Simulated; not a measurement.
Input (CAM-B3LYP/def2-TZVPD):

Input:
```yaml
crystal:
  periodic: [false, false, false]
  atoms:
    - {symbol: C, position_ang: [-1.52898140, 0.28395697, -0.12508139]}
    - {symbol: C, position_ang: [-0.29755424, -0.55255937, -0.45372486]}
    - {symbol: N, position_ang: [0.87491221, -0.03012743, 0.16507582]}
    - {symbol: C, position_ang: [1.81617265, 0.41968872, 0.68333094]}
    - {symbol: H, position_ang: [-1.40208934, 1.30883811, -0.47290718]}
    - {symbol: H, position_ang: [-1.70519531, 0.30357724, 0.95010670]}
    - {symbol: H, position_ang: [-2.40413276, -0.14490062, -0.61444932]}
    - {symbol: H, position_ang: [-0.42628060, -1.58198720, -0.11434102]}
    - {symbol: H, position_ang: [-0.12450949, -0.58115343, -1.53108804]}
basis:
  gaussian:
    orbitals: def2-TZVPD
hamiltonian:
  xc: {name: CAM-B3LYP}
magnetization: {spin_polarized: true, initial_magnetization: 2}
```

End of the output:

```
integrals: 0.10 GiB planned
956 factors; their error is unknown
integrals: 0.13 GiB planned
423 factors; integrals over basis functions are off by at most 2.3e-5 eV
mean field: 1.35 GiB planned
mean field evaluation 1: about -4668.1324 eV, gradient 3.9e1 eV
mean field evaluation 2: about -4665.4456 eV, gradient 4.6e1 eV
mean field evaluation 4: about -4674.4924 eV, gradient 2.1e0 eV
mean field evaluation 8: about -4674.5308 eV, gradient 1.4e-1 eV
mean field evaluation 16: about -4674.5136 eV, gradient 2.3e-3 eV
mean field evaluation 32: about -4674.5035 eV, gradient 4.3e-2 eV
mean field -4674.51361419 eV, -171.7852068225 hartree, gradient 5.7e-6 eV, S^2 2.014947; 3 other end points of the search recorded, 0 dependent functions left out
reference -4674.51374622 eV, -171.7852116745 hartree; 16, 14 occupied and 177, 179 virtual orbitals, 956 factors
Total energy: -4674.51374622 eV, -171.7852116745 hartree
```

This state (charge 0, triplet) is run at the relaxed geometry of the species with charge 0 and multiplicity 1, and is a spin state other than that species' own.
